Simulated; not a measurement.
All-electron atom: Cf2+ in [Rn] 5f10.

Method: Dirac Kohn-Sham, PBE, spin-unpolarised, spherical densities, finite nucleus; open shells fill j = l - 1/2 first; Fermi nuclear charge, rms radius 5.84 fm (estimated from 0.836 A^(1/3) + 0.57 fm); computed with a radial shooting solver on a logarithmic mesh with Libxc functionals.

Energy parts (eV):
part                       energy
total                  -900015.44
kinetic                1142352.87
electron-nucleus      -2359155.96
Hartree                 331454.25
exchange-correlation    -14666.59

Orbitals (lengths in bohr, moments of r in powers of bohr; r(max) is where P^2 peaks):
orbital,occ.,eigenvalue (eV),r(max),<1/r>,<r^2>,<r^4>,small-component weight
1s1/2,2,-135120.6,0.007213,137.7,0.0002182,1.392e-07,1.48e-01
2s1/2,2,-25872.11,0.04398,35.37,0.003177,0.00001824,3.53e-02
2p1/2,2,-25038.95,0.03075,35.41,0.002152,0.00001018,3.55e-02
2p3/2,4,-19773.12,0.04050,24.53,0.003309,0.00002157,2.92e-02
3s1/2,2,-6670.191,0.1246,12.77,0.02061,0.0006474,1.22e-02
3p1/2,2,-6281.585,0.1148,12.70,0.01836,0.0005408,1.22e-02
3p3/2,4,-5048.287,0.1340,9.809,0.02440,0.0009324,1.03e-02
3d3/2,4,-4433.093,0.1025,9.713,0.01816,0.0005801,1.02e-02
3d5/2,6,-4192.467,0.1075,9.171,0.01974,0.0006749,9.79e-03
4s1/2,2,-1769.632,0.2764,5.481,0.09429,0.01272,4.55e-03
4p1/2,2,-1589.379,0.2716,5.376,0.09317,0.01271,4.45e-03
4p3/2,4,-1257.718,0.3081,4.387,0.1192,0.02064,3.73e-03
4d3/2,4,-971.6746,0.2949,4.213,0.1167,0.02086,3.52e-03
4d5/2,6,-912.1393,0.3050,4.022,0.1247,0.02373,3.35e-03
4f5/2,6,-535.3049,0.2557,3.778,0.1142,0.02274,3.01e-03
4f7/2,8,-518.9900,0.2600,3.706,0.1179,0.02418,2.94e-03
5s1/2,2,-412.9781,0.5649,2.477,0.3898,0.2124,1.55e-03
5p1/2,2,-339.3954,0.5772,2.366,0.4169,0.2471,1.45e-03
5p3/2,4,-255.2081,0.6505,1.989,0.5342,0.4068,1.18e-03
5d3/2,4,-147.2105,0.6916,1.769,0.6536,0.6430,9.72e-04
5d5/2,6,-134.7073,0.7149,1.693,0.7028,0.7458,9.13e-04
6s1/2,2,-69.9386,1.191,1.028,1.911,5.277,3.71e-04
6p1/2,2,-48.3273,1.293,0.9100,2.394,8.592,2.95e-04
6p3/2,4,-35.3737,1.508,0.7468,3.351,17.04,2.08e-04
5f5/2,6,-18.8756,0.8645,1.155,1.687,6.437,4.60e-04
5f7/2,4,-17.2567,0.8830,1.117,1.829,7.790,4.34e-04

The highest occupied level is 5f7/2 at -17.257 eV. The density falls to 0.001 e/bohr^3 at r = 3.60 bohr. For comparison, the ionisation energy in NIST's Atomic Spectra Database is 22.4 eV (semi-empirical). In exact Kohn-Sham theory the highest level is minus the ionisation energy, but local and semilocal functionals leave it too shallow, through self-interaction and a potential that decays too fast; potentials with the right tail come closer. Summed over all electrons, <r^2> = 54.12 bohr^2, which gives a Langevin (diamagnetic) susceptibility term of -42.9 x 10^-6 cm^3/mol. The electron density at the nucleus is 1.028e+07 e/bohr^3.

Beside tabulated values, note that spin-unpolarised runs miss the spin-polarisation part of the exchange energy of open shells.

Run time: the run behind this needed 0.16 s of wall time on one thread (processor not recorded).
